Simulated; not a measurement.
Two structures of C2H9NZn, closed shell, reached by relaxing down either side of one saddle point (PBE0-D4/def2-TZVP). Energies are electronic, without zero-point energy. Computed with an electronic-structure code (basis: def2-TZVPP and def2-QZVPP); correlated methods freeze the cores. The 3s and 3p shells of Cu and Zn are frozen; filled d shells are correlated. Extrapolation: Hartree–Fock as exp(−7.88 √X), correlation as X^−2.97. First:

Zn1  (-0.064, -0.583, -0.127)
C2  (1.424, -1.294, 0.949)
C3  (-1.617, -0.460, -1.331)
H4  (0.801, 1.845, 1.171)
N5  (0.189, 1.707, 0.376)
H6  (1.281, -1.068, 2.011)
H7  (1.536, -2.377, 0.860)
H8  (2.375, -0.842, 0.648)
H9  (-2.483, -0.034, -0.812)
H10  (-1.923, -1.430, -1.731)
H11  (-1.402, 0.192, -2.185)
H12  (0.587, 2.205, -0.412)
H13  (-0.705, 2.138, 0.583)
(Å)

Second:

| atom | x (Å) | y (Å) | z (Å) |
| --- | --- | --- | --- |
| Zn1 | -0.7662 | 0.9325 | -0.6105 |
| C2 | 1.4978 | -1.1366 | 1.1649 |
| C3 | -1.7287 | -0.6038 | -1.2652 |
| H4 | 1.4810 | -0.0459 | 1.1684 |
| N5 | 0.2117 | 2.3105 | 0.0829 |
| H6 | 0.5189 | -1.5218 | 1.4523 |
| H7 | 1.7476 | -1.4976 | 0.1666 |
| H8 | 2.2457 | -1.4938 | 1.8727 |
| H9 | -2.5768 | -0.8326 | -0.6150 |
| H10 | -1.0792 | -1.4818 | -1.2920 |
| H11 | -2.1143 | -0.4320 | -2.2724 |
| H12 | 0.8169 | 2.8288 | -0.5382 |
| H13 | -0.2544 | 2.9739 | 0.6856 |

Q: Which bonds change from the first to the second?

A: C₂H₆Zn ([CH3][Zn][CH3]) + NH₃ → CH₅NZn ([CH3][Zn][NH2]) + CH₄; bonds formed: Zn1–N5, C2–H4; bonds broken: Zn1–C2, H4–N5.

Q: Give the saddle point's structure and its height above each. (To be estimated.)

A: Computed: 1.581 eV above the first and 1.682 eV above the second (CCSD(T) at an estimated basis limit (MP2 extrapolated from triple and quadruple zeta, plus CCSD(T) − MP2 in triple zeta)).
```
13
angstrom
Zn -0.3961 0.1804 -0.3096
C 1.2458 -0.7414 0.9622
C -1.7842 -0.7408 -1.3207
H 1.0583 0.6774 0.7743
N 0.5544 1.8157 0.3536
H 0.5602 -1.3490 1.5644
H 1.6485 -1.3777 0.1659
H 2.0925 -0.5062 1.6176
H -2.7238 -0.7421 -0.7620
H -1.5044 -1.7789 -1.5114
H -1.9670 -0.2502 -2.2793
H 1.1029 2.3826 -0.2815
H 0.1127 2.4299 1.0266
```

No T1 diagnostic of these runs exceeds 0.014. The end structure is not quite a true minimum (one mode of 45i cm⁻¹).

The step is the kind of exchange with an N–H group that builds nitride films in atomic layer and chemical vapour deposition.

Labels in which every atom is bracketed show which atoms are joined, not bond orders.

For scale, one of the runs: CCSD(T)/def2-TZVPP, 283 basis functions, launched by `dft run in.yaml --threads 8 --pin off --events-out ev --progress --plain --max-ram 19148MiB`. The run took 3.3 min on 8 CPU threads of an Arm Neoverse V1 (shared host), with 8.4 GiB of host memory at its peak.
